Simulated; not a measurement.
Input for the program:
Input:
```yaml
crystal:
  periodic: [false, false, false]
  atoms:
    - {symbol: Cl, position_ang: [-0.00000000, -0.00000000, -0.46314092]}
    - {symbol: O, position_ang: [0.00000000, 0.00000000, 0.98417445]}
basis:
  gaussian:
    orbitals: cc-pVDZ
hamiltonian:
  xc: lc_wpbe
total_charge: 1
magnetization: {spin_polarized: true, initial_magnetization: 2}
```

Problem. Give the <S^2> at the level LC-WPBE/cc-pVDZ run with an electronic-structure code.

Solution. 2.008

Problem. Predict the total energy from LC-WPBE/cc-pVDZ.

Solution. -534.7233 Eh

Problem. What is the computed number of basis functions (LC-WPBE/cc-pVDZ)?

Solution. 32
